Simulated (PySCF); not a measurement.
Species: C13H7FO.
Numbering: `[O:1]=[C:2]1[c:3]2[cH:4][cH:5][cH:6][cH:7][c:8]2-[c:9]2[c:10]([F:11])[cH:12][cH:13][cH:14][c:15]21` (hydrogens: H16 on C4; H17 on C5; H18 on C6; H19 on C7; H20 on C12; H21 on C13; H22 on C14)

Computed by this run: PBE0-D3(BJ)/def2-SVP geometry optimisation, gas phase in PySCF 2.14.0; density fitting, grid level 2; the optimiser is geomeTRIC in internal coordinates, started from a GFN2-xTB structure.

Step 0: E = -18325.7040 eV
```
atom  x, y, z in Å  |  force x, y, z in eV/Å
O1     -0.1624    3.0240    0.3800    0.001  -0.034  -0.001
C2     -0.0927    1.8275    0.2306   -0.036   0.170   0.009
C3      1.1230    0.9742    0.2150    0.173  -0.169  -0.004
C4      2.4475    1.3292    0.3670   -0.122  -0.066  -0.018
C5      3.4094    0.3251    0.3110    0.058   0.124   0.019
C6      3.0444   -0.9951    0.1078   -0.065  -0.048  -0.014
C7      1.7096   -1.3608   -0.0459    0.070  -0.028   0.003
C8      0.7537   -0.3684    0.0095   -0.041   0.210   0.022
C9     -0.7016   -0.4267   -0.1125   -0.108   0.131   0.007
C10    -1.5804   -1.4698   -0.3172    0.198  -0.728  -0.079
F11    -1.1305   -2.7343   -0.4479   -0.131   0.581   0.067
C12    -2.9491   -1.2338   -0.3916    0.194  -0.083   0.003
C13    -3.4385    0.0530   -0.2611    0.032   0.097   0.016
C14    -2.5747    1.1250   -0.0546    0.110   0.033   0.012
C15    -1.2210    0.8743    0.0171   -0.201  -0.180  -0.033
H16     2.7210    2.3614    0.5249    0.098   0.473   0.069
H17     4.4526    0.5786    0.4268    0.457   0.103   0.050
H18     3.8074   -1.7584    0.0670    0.342  -0.323  -0.014
H19     1.4336   -2.3921   -0.2035   -0.138  -0.410  -0.065
H20    -3.6131   -2.0692   -0.5516   -0.263  -0.387  -0.071
H21    -4.5025    0.2229   -0.3203   -0.479   0.062  -0.029
H22    -2.9461    2.1326    0.0486   -0.147   0.470   0.050
```

Q: Estimate the geometry and energy of step 1. (The exact step hangs on the optimiser's Hessian estimate; all steps are aligned on step 0, rigid shifts and turns removed.)

A: E = -18325.7559 eV, largest force 0.132 eV/Å
```
atom  x, y, z in Å  |  force x, y, z in eV/Å
O1     -0.1586    3.0176    0.3823   -0.001  -0.003  -0.002
C2     -0.0934    1.8223    0.2306   -0.001   0.029   0.007
C3      1.1329    0.9660    0.2148   -0.055   0.012  -0.004
C4      2.4588    1.3341    0.3675    0.017   0.072   0.012
C5      3.4323    0.3317    0.3126    0.051   0.007   0.005
C6      3.0631   -0.9984    0.1087    0.076  -0.058  -0.001
C7      1.7226   -1.3704   -0.0457   -0.048  -0.063  -0.012
C8      0.7568   -0.3741    0.0094    0.006   0.005   0.002
C9     -0.7110   -0.4262   -0.1124   -0.026  -0.029  -0.005
C10    -1.5912   -1.4761   -0.3182    0.015   0.130   0.018
F11    -1.1335   -2.7187   -0.4450    0.017  -0.114  -0.015
C12    -2.9641   -1.2382   -0.3939   -0.038  -0.079  -0.013
C13    -3.4598    0.0577   -0.2629   -0.070   0.012  -0.004
C14    -2.5918    1.1354   -0.0543   -0.023   0.058   0.007
C15    -1.2354    0.8717    0.0168    0.063   0.011   0.005
H16     2.7223    2.3836    0.5261   -0.018  -0.034  -0.006
H17     4.4885    0.5878    0.4296   -0.027  -0.004  -0.003
H18     3.8383   -1.7690    0.0685   -0.025   0.024   0.001
H19     1.4428   -2.4137   -0.2048    0.016   0.029   0.005
H20    -3.6325   -2.0874   -0.5569    0.023   0.027   0.005
H21    -4.5383    0.2246   -0.3249    0.033  -0.006   0.002
H22    -2.9592    2.1591    0.0513    0.015  -0.028  -0.003
```

The energy changes by -0.0518 eV. The first-order estimate −F·Δx gives -0.1083 eV and the mean of the old and new forces, exact on a quadratic surface, -0.0522 eV. The step makes an angle of 50° with the force vector and moves no atom by more than 0.037 Å.

The cost below is that of the whole optimisation. Time: 6.3 min wall; peak memory 1.4 GiB. Hardware: an Intel Xeon at 2.70 GHz with one thread (shared host).
